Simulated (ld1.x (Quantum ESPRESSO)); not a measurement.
## Pseudopotential generation for holmium (Ho): ultrasoft, BLYP, scalar-relativistic.

| Item | Value |
| --- | --- |
| Element | holmium (Ho) |
| Generator | ld1.x (Quantum ESPRESSO) 7.5 |
| Type | ultrasoft |
| Functional | BLYP |
| Relativity | scalar-relativistic |
| Frozen core | [Kr] |
| Valence charge | 31 |
| Reference configuration | 4d10 4f11 5s2 5p6 5d0 6s1 6p0 (charge +1) |
| Partial waves | 5s (bound): rcut 1.90, rcutus 2.05 bohr; 6s (bound): rcut 1.90, rcutus 2.05 bohr; 5p (bound): rcut 2.15, rcutus 2.35 bohr; 6p (bound, empty): rcut 2.15, rcutus 2.35 bohr; 4d (bound): rcut 0.80, rcutus 1.05 bohr; 5d (bound, empty): rcut 0.80, rcutus 1.05 bohr; 4f (bound): rcut 1.30, rcutus 1.55 bohr; 4f channel at 2.5 Ry: rcut 1.30, rcutus 1.55 bohr |
| Local potential | all-electron potential smoothed inside 1.80 bohr (lloc = -1) |
| Core correction | a·sin(br)/r model core inside 0.65 bohr |
| Augmentation charge | PSQ, inside the norm-conserving radii |

All-electron outer shells of the reference configuration (BLYP, scalar-relativistic, ld1.x):

| shell | level (eV) | outermost node (bohr) | outermost maximum (bohr) |
| --- | --- | --- | --- |
| 4s | -415.68 | 0.27 | 0.48 |
| 4p | -309.19 | 0.27 | 0.51 |
| 4d | -165.42 | 0.25 | 0.52 |
| 5s | -56.78 | 0.61 | 1.13 |
| 5p | -32.24 | 0.66 | 1.29 |
| 4f | -9.48 | – | 0.53 |
| 6s | -9.01 | 1.54 | 3.18 |
| 5d | -6.74 | 0.75 | 2.03 |
| 6p | -5.45 | 1.87 | 4.14 |

What the tests gave:

| Item | Value |
| --- | --- |
| Largest excitation error | +654 meV (all-electron minus pseudo) for 4d10 4f10 5s2 5p6 5d0 6s2 6p0, out of 7 test configurations |
| Lowest eigenvalue of the overlap operator | -0.10 (p channel); it is negative, so in a basis up to 400 Ry S is not positive definite and the file is unfit for use |
| Density cutoff estimated by the generator | 941 Ry |

The ghost test of this file was not conclusive. Its overlap operator is not positive definite in a basis up to 400 Ry (lowest eigenvalue p -0.10), so the file is unfit for use: the generalised eigenproblem breaks down once the basis is large enough, and its test numbers describe a broken file.

Generation and tests took about 5 s on one core of a shared server CPU.
